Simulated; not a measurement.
Reactions of `[OH][GeH2][SH]`.

Calculated with an electronic-structure code (gas phase, PBE0-D4/def2-TZVP geometries, no zero-point term in ΔE). CCSD(T)/CBS is the MP2 limit (def2-TZVPP, def2-QZVPP) plus CCSD(T) − MP2 in def2-TZVPP, frozen cores. This one scheme is used for every species, atoms too. No spin–orbit coupling; open shells (•) take unrestricted orbitals. Spin–orbit coupling would lower the free atoms: a little for O, S; clearly for Ge. For Ga, Ge outer-core shells are correlated without core-valence functions, so the limit isn't a true one: a few kJ/mol of doubt a bond, and 10 to 20 or more in all where bonds break to atoms. Scalar relativity is left out up to krypton. One conformer a species, not always the lowest.

Order these by ΔE at CCSD(T)/CBS, lowest first. (Estimate.)
A. `[OH][GeH2][SH]` + `[OH][Ga]([SH])[O][SiH3]` → `[OH][GeH]([SiH3])[SH]` + `[OH][Ga]([OH])[SH]`
B. `[OH][GeH2][SH]` → Ge• + 4 H• + O• + S•
C. `[OH][GeH2][SH]` + `CC(C)(N)CN` → `[NH2][GeH]([OH])[SH]` + `CC(C)CN`
D. `[OH][GeH2][SH]` + `O[SiH2]PO` → `O[SiH2][GeH2][SH]` + `OPO`
E. `[OH][GeH2][SH]` + H₂ → `[SH][GeH3]` + H₂O
F. `[OH][GeH2][SH]` + `[OH]`• → `[OH][GeH2][S]`• + H₂O
G. `[OH][GeH2][SH]` + H₂S → `[SH][GeH2][SH]` + H₂O
H. `[OH][GeH2][SH]` + NH₃ → `[NH2][GeH2][OH]` + H₂S

F (-1.36 eV), C (-0.73 eV), G (-0.18 eV), D (-0.05 eV), E (+0.13 eV), H (+0.48 eV), A (+0.84 eV), B (+21.92 eV).

Largest T1 diagnostic: 0.014, for `[OH][Ga]([OH])[SH]`.

Wall-clock times of runs on species here (2 to 18 atoms): PBE0-D4/def2-TZVPP single point (19 runs), 0.05 to 22 s each on 2 to 4 threads, plus one NVIDIA H100 GPU for one of the runs; PBE0-D4/def2-TZVP vibrational analysis (15 runs), 0.15 s to 4.1 min each on 2 to 4 threads. They ran on various AMD EPYC, Arm Neoverse and Intel Xeon processors (where recorded). Some hosts and some GPUs were shared, so the times are rough. The program was a development build.
